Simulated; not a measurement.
Program: an electronic-structure code. Geometries: PBE0-D4/def2-TZVP. ΔE: electronic, gas phase. CCSD(T)/CBS is the MP2 limit (def2-TZVPP, def2-QZVPP) plus CCSD(T) − MP2 in def2-TZVPP, frozen cores. This one scheme is used for every species. DFT in def2-TZVPP.

Reaction (hydrogenolysis of a C–Cl bond): `C[C@H]1[SiH2][C@@H]1Cl` + H₂ → `CC1C[SiH2]1` + HCl

```json
{"level": "r2SCANh", "ΔE (eV)": "-0.90"}
{"level": "r2SCAN0", "ΔE (eV)": "-0.94"}
{"level": "LC-ωPBE", "ΔE (eV)": "-0.97"}
{"level": "HF/def2-QZVPP", "ΔE (eV)": "-1.09"}
```

(1) What does CCSD(T)/CBS give? (An estimate is asked.)

(2) What do rigid-rotor, harmonic-oscillator terms from PBE0-D4/def2-TZVP frequencies (298.15 K, 1 bar) make of the CCSD(T)/CBS value? (An estimate is asked.)

Largest T1 diagnostic among the species: 0.011.

Answers

(1) Computed: -0.89 eV. The listed levels differ from it by -0.01, -0.05, -0.08, -0.20 eV.

(2) The program gave: ΔZPE = +0.15 eV, ΔH = -0.77 eV, ΔS = 22 J/(mol·K), ΔG = -0.84 eV.

From PBE to PBE0 (25 % exact exchange), in def2-TZVPP and without D4, ΔE moves by −0.07 eV. The D4 term adds +0.09 eV with B3LYP and +0.05 eV with PBE0; it sums over pairs of atoms, weighted by their polarisabilities, and B3LYP, whose exchange is more repulsive, gets the larger term. At CCSD(T), def2-SVP lies −0.10 eV from the extrapolated value and def2-TZVPP −0.04 eV.

B3LYP here is the variant with VWN-RPA as its local correlation; programs differ in this.

CCSD(T)/CBS has its own doubt, a few kJ/mol and more with outer-core shells, so smaller differences from it don't rank the levels.

Wall times of runs on species here (2 to 12 atoms): CCSD(T)/def2-QZVPP single point (2 runs), 0.15 to 0.95 s each on 2 threads; CCSD(T)/def2-SVP single point (4 runs), 0.1 to 6.5 s each on 2 to 4 threads; MP2/def2-QZVPP single point (2 runs), 39 to 74 s each on 2 to 4 threads; CCSD(T)/def2-TZVPP single point (4 runs), 0.1 s to 9.5 min each on 2 to 4 threads. The processor was Arm Neoverse V1 (where recorded). Some hosts were shared, so the times are rough. The program was a development build.
